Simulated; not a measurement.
`[InH2][BH]C1=CC1` + NH₃ → `[NH2][InH2]` + `BC1=CC1` at 700 K and 1 bar (cleavage of the In–B bond).

Computed with an electronic-structure code on PBE0-D4/def2-TZVP structures; ΔE is electronic, products minus reactants. CCSD(T)/CBS is the MP2 limit (def2-TZVPP, def2-QZVPP) plus CCSD(T) − MP2 in def2-TZVPP, frozen cores. This one scheme is used for every species. def2 core potentials past Kr. For In outer-core shells are correlated without core-valence functions, which leaves a few kJ/mol of doubt a bond. One conformer a species, not always the lowest.

| species | CCSD(T)/CBS energy (Eh) | H − E (kJ/mol) | S (J/(mol·K)) |
| --- | --- | --- | --- |
| `[InH2][BH]C1=CC1` | -332.24305 | 270.4 | 486.1 |
| NH₃ | -56.50880 | 116.9 | 226.5 |
| `[NH2][InH2]` | -246.90424 | 144.8 | 352.6 |
| `BC1=CC1` | -141.85370 | 236.6 | 361.7 |

H − E and S are ideal-gas, rigid-rotor, harmonic terms from PBE0-D4/def2-TZVP, for one conformer and one mirror image of each species. 1 Eh = 2625.50 kJ/mol, R = 8.31446 J/(mol·K).

Task: By hand: ΔE, ΔH, ΔS and ΔG.

Result: ΔE = (-246.90424) + (-141.85370) − (-332.24305) − (-56.50880) = -0.00609 Eh = -16.0 kJ/mol. Δ(H − E) = 144.8 + 236.6 − 270.4 − 116.9 = -5.9, so ΔH = -21.9 kJ/mol. ΔS = 352.6 + 361.7 − 486.1 − 226.5 = 1.7 J/(mol·K). ΔG = -21.9 − 700 × (1.7)/1000 = -23.1 kJ/mol.

Task: By hand: the equilibrium constant, and the temperature at which ΔG would vanish if ΔH and ΔS stayed fixed.

Result: log₁₀ K = −ΔG/(RT ln 10) = 1.7. ΔH and −TΔS have one sign here, so there is no such temperature. One of them is within its doubt of zero, so this could turn.

The number of gas molecules stays the same, so ΔS is small and ΔH decides. A doubt of 5 kJ/mol in ΔE shifts log₁₀ K by 0.4 here. Other conformers and mirror images would add mixing entropy, several J/(mol·K) or more a flexible species. These are equilibria of isolated gas molecules and say nothing of rates. Largest T1 diagnostic: 0.016 (customary marks: 0.02 for closed shells, 0.045 for open ones).

Wall-clock times of runs on species here (4 to 11 atoms): PBE0-D4/def2-TZVPP single point (4 runs), 0.46 to 3.2 s each; PBE0-D4/def2-TZVP relaxation (4 runs), 2.4 s to 2.3 min each; MP2/def2-QZVPP single point (3 runs), 8 to 24 s each; PBE0-D4/def2-TZVP vibrational analysis (4 runs), 7.5 s to 3 min each. They ran on 2 to 4 threads of various AMD EPYC, Arm Neoverse and Intel Xeon processors (where recorded). Some hosts were shared, so the times are rough. The program was a development build.
